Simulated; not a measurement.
Minus the highest occupied eigenvalue as an estimate of the ionisation energy, Cd to Cd19+. The LB94 potential has the -1/r tail that LDA and GGA lack but no energy functional. Method: Dirac Kohn-Sham, LB94 model potential, spin-unpolarised, spherical densities, finite nucleus; open shells fill j = l - 1/2 first; Fermi nuclear charge, rms radius 4.6087 fm; computed with a radial shooting solver on a logarithmic mesh with Libxc functionals.

[
 {"species": "Cd", "configuration": "[Kr] 4d10 5s2", "HOMO": "5s1/2", "-e(HOMO) (eV)": "10.461", "<r> (bohr)": "2.70", "IE, NIST (eV)": "8.994", "kind": "exp."},
 {"species": "Cd+", "configuration": "[Kr] 4d10 5s1", "HOMO": "5s1/2", "-e(HOMO) (eV)": "19.149", "<r> (bohr)": "2.50", "IE, NIST (eV)": "16.908", "kind": "exp."},
 {"species": "Cd2+", "configuration": "[Kr] 4d10", "HOMO": "4d5/2", "-e(HOMO) (eV)": "38.324", "<r> (bohr)": "1.26", "IE, NIST (eV)": "37.47", "kind": "exp."},
 {"species": "Cd3+", "configuration": "[Kr] 4d9", "HOMO": "4d5/2", "-e(HOMO) (eV)": "54.231", "<r> (bohr)": "1.21", "IE, NIST (eV)": "51", "kind": "theory"},
 {"species": "Cd4+", "configuration": "[Kr] 4d8", "HOMO": "4d5/2", "-e(HOMO) (eV)": "71.358", "<r> (bohr)": "1.16", "IE, NIST (eV)": "68", "kind": "theory"},
 {"species": "Cd5+", "configuration": "[Kr] 4d7", "HOMO": "4d5/2", "-e(HOMO) (eV)": "89.575", "<r> (bohr)": "1.12", "IE, NIST (eV)": "87", "kind": "theory"},
 {"species": "Cd6+", "configuration": "[Kr] 4d6", "HOMO": "4d5/2", "-e(HOMO) (eV)": "108.79", "<r> (bohr)": "1.09", "IE, NIST (eV)": "105", "kind": "theory"},
 {"species": "Cd7+", "configuration": "[Kr] 4d5", "HOMO": "4d5/2", "-e(HOMO) (eV)": "128.94", "<r> (bohr)": "1.06", "IE, NIST (eV)": "130", "kind": "theory"},
 {"species": "Cd8+", "configuration": "[Kr] 4d4", "HOMO": "4d3/2", "-e(HOMO) (eV)": "151.06", "<r> (bohr)": "1.02", "IE, NIST (eV)": "150", "kind": "theory"},
 {"species": "Cd9+", "configuration": "[Kr] 4d3", "HOMO": "4d3/2", "-e(HOMO) (eV)": "173.06", "<r> (bohr)": "0.996", "IE, NIST (eV)": "173", "kind": "theory"},
 {"species": "Cd10+", "configuration": "[Kr] 4d2", "HOMO": "4d3/2", "-e(HOMO) (eV)": "195.88", "<r> (bohr)": "0.972", "IE, NIST (eV)": "195", "kind": "theory"},
 {"species": "Cd11+", "configuration": "[Kr] 4d1", "HOMO": "4d3/2", "-e(HOMO) (eV)": "219.50", "<r> (bohr)": "0.949", "IE, NIST (eV)": "218", "kind": "theory"},
 {"species": "Cd12+", "configuration": "[Kr]", "HOMO": "4p3/2", "-e(HOMO) (eV)": "305.73", "<r> (bohr)": "0.865", "IE, NIST (eV)": "305", "kind": "theory"},
 {"species": "Cd13+", "configuration": "[Ar] 3d10 4s2 4p5", "HOMO": "4p3/2", "-e(HOMO) (eV)": "332.29", "<r> (bohr)": "0.852", "IE, NIST (eV)": "329", "kind": "theory"},
 {"species": "Cd14+", "configuration": "[Ar] 3d10 4s2 4p4", "HOMO": "4p3/2", "-e(HOMO) (eV)": "359.42", "<r> (bohr)": "0.839", "IE, NIST (eV)": "358", "kind": "theory"},
 {"species": "Cd15+", "configuration": "[Ar] 3d10 4s2 4p3", "HOMO": "4p3/2", "-e(HOMO) (eV)": "387.13", "<r> (bohr)": "0.827", "IE, NIST (eV)": "385", "kind": "theory"},
 {"species": "Cd16+", "configuration": "[Ar] 3d10 4s2 4p2", "HOMO": "4p1/2", "-e(HOMO) (eV)": "424.35", "<r> (bohr)": "0.797", "IE, NIST (eV)": "421", "kind": "theory"},
 {"species": "Cd17+", "configuration": "[Ar] 3d10 4s2 4p1", "HOMO": "4p1/2", "-e(HOMO) (eV)": "453.80", "<r> (bohr)": "0.786", "IE, NIST (eV)": "452.6", "kind": "semi-emp."},
 {"species": "Cd18+", "configuration": "[Ar] 3d10 4s2", "HOMO": "4s1/2", "-e(HOMO) (eV)": "523.69", "<r> (bohr)": "0.760", "IE, NIST (eV)": "513", "kind": "theory"},
 {"species": "Cd19+", "configuration": "[Ar] 3d10 4s1", "HOMO": "4s1/2", "-e(HOMO) (eV)": "555.07", "<r> (bohr)": "0.750", "IE, NIST (eV)": "546.2", "kind": "semi-emp."}
]

Reference values: NIST Atomic Spectra Database (exp. = measured, semi-emp. = semi-empirical, theory = theoretical value adopted there). Spin polarisation and multiplet splitting are left out.

Beside tabulated values, note that spin-unpolarised runs miss the spin-polarisation part of the exchange energy of open shells.

Time and hardware: 20 timed runs behind this took 0.08 to 3.7 s of wall time each (median 0.11 s), on one thread (processor not recorded).
